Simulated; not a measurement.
Consider the ligand exchange at the Si–C bond: `FC(F)[SiH3]` + `OC(F)(F)F` → `FC(F)(F)O[SiH3]` + `FCF`.

Computed with an electronic-structure code on PBE0-D4/def2-TZVP structures; ΔE is electronic, products minus reactants. CCSD(T)/CBS is the MP2 limit (def2-TZVPP, def2-QZVPP) plus CCSD(T) − MP2 in def2-TZVPP, frozen cores. This one scheme is used for every species. Functionals use def2-TZVPP. One conformer a species, not always the lowest.

`FC(F)[SiH3]`:

```xyz
8

F     0.008    0.718    1.767
C     0.033    0.867    0.409
F     1.219    1.465    0.087
Si   -0.096   -0.847   -0.446
H    -0.766    1.570    0.146
H    -1.390   -1.459   -0.057
H     1.043   -1.680    0.006
H    -0.051   -0.634   -1.913
```

`OC(F)(F)F`:

Z-matrix (Å, degrees):
```
C
F 1 1.340
F 1 1.319 2 108.6
O 1 1.341 2 112.3 3 -120.0
F 1 1.340 2 106.5 3 116.8
H 4 0.964 1 109.1 2 -59.9
```

`FC(F)(F)O[SiH3]`:

```xyz
9

F     1.188   -0.650    1.590
C     0.675    0.458    1.044
F    -0.524    0.655    1.619
F     1.459    1.475    1.378
O     0.587    0.364   -0.278
Si   -0.615   -0.420   -1.149
H    -1.850    0.395   -1.134
H    -0.864   -1.755   -0.559
H    -0.056   -0.521   -2.511
```

`FCF`:

Cartesian coordinates in Å:
```
F 1.289 -0.120 0.201
C -0.032 -0.013 -0.065
F -0.669 0.381 1.060
H -0.176 0.749 -0.836
H -0.412 -0.996 -0.359
```

CCSD(T)/CBS gives -28.4 kcal/mol.

Task: Another level gave -28.3 kcal/mol. Which?
A. MP2/def2-TZVPP
B. LC-ωPBE/def2-TZVPP
C. B97M-V/def2-TZVPP
D. HF/def2-TZVPP

Result: C. B97M-V -28.3, MP2/def2-TZVPP -29.9, LC-ωPBE -26.6, HF/def2-TZVPP -32.8 kcal/mol.

Largest T1 diagnostic among the species: 0.012.

From r2SCAN to r2SCAN0 (25 % exact exchange), in def2-TZVPP and without D4, ΔE moves by −1.1 kcal/mol. In def2-TZVPP, CCSD(T) changes the Hartree–Fock value by +4.2 kcal/mol (the triples alone add +0.6 kcal/mol) and MP2 changes it by +2.9 kcal/mol. Leaving LDA and LC-ωPBE aside and taking each functional with its dispersion term where it has one, the values, not all of them listed here, spread over 6.3 kcal/mol, from BHLYP-D4 to PBE-D4.

CCSD(T)/CBS has its own doubt, a few kJ/mol and more with outer-core shells, so smaller differences from it don't rank the levels.

Wall times of runs on species here (5 to 9 atoms): PBE-D4/def2-TZVPP single point (4 runs), 0.5 to 2.4 s each on 2 to 4 threads; PBE0-D4/def2-TZVPP single point (4 runs), 0.45 to 3.1 s each on 2 to 4 threads; B97M-V/def2-TZVPP single point (4 runs), 1.3 to 8 s each on 2 to 4 threads; MP2/def2-QZVPP single point (3 runs), 11 to 19 s each on 2 to 4 threads; CCSD(T)/def2-QZVPP single point, 17 s on 2 threads; PBE0-D4/def2-TZVP vibrational analysis (4 runs), 7 s to 2.3 min each on 2 to 4 threads. They ran on AMD EPYC 7B13 or Arm Neoverse V1 (where recorded). Some hosts were shared, so the times are rough. The program was a development build.
